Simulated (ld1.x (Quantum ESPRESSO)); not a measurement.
# BP86 TM dataset for francium, scalar-relativistic all-electron reference.

francium (Fr), norm-conserving Troullier–Martins (Kleinman–Bylander form), made with ld1.x (Quantum ESPRESSO) 7.5 (BP86, scalar-relativistic). Core [Xe] 4f14 5d10, reference 6s2 6p6 6d0.5 7s0.5 7p0. Waves: 6s (bound): rc 2.55 bohr; 6p (bound): rc 2.80 bohr; 6d (bound): rc 3.70 bohr. Local part: all-electron potential smoothed inside 2.10 bohr (lloc = -1). Core correction: a·sin(br)/r model core inside 2.30 bohr.

Occupied shells without a wave of their own: 7s. They enter only through the test configuration that unscreens the potential, and ld1.x also counts them in the model core charge.

Poles of the logarithmic derivatives, all-electron (AE) and pseudo (PS). s: poles at -2.1, 1.2 (AE) and -2.5, -0.8, 1.2 (PS) Ry. p: poles at -0.8, 2.2 (AE) and -1.2, 1.3, 3.3 (PS) Ry. d: poles at 0.6, 3.9 (AE) and 0.3, 2.5 (PS) Ry. Test radius 4.02 bohr.

* Configuration tests: 4 of 7 tests not solved or not reliable; not counted: 6s2 6p6 6d0 7s1 7p0 (an occupied level unbound or not found, printed error -2.0 eV); 6s1 6p6 6d0 7s1 7p0 (an occupied level unbound or not found, printed error -6.2 eV); 6s2 6p5 6d0 7s1 7p0 (an occupied level unbound or not found, printed error -5.2 eV)

A Bessel basis up to 400 Ry misses an occupied level by 0.38 Ry, so cutoffs and ghosts were not judged. The potential misses its own reference levels by up to 5.3 eV, so it is not fit for use. ld1.x takes every shell without a wave as core, so the model core holds the 7s electrons as well and exchange and correlation see them twice. This cancels in the reference configuration, but the file is broken for other ones, and its errors say nothing about a proper core correction.

Run time: the calculation behind this needed 6.5 s of wall time on one thread (processor not recorded).
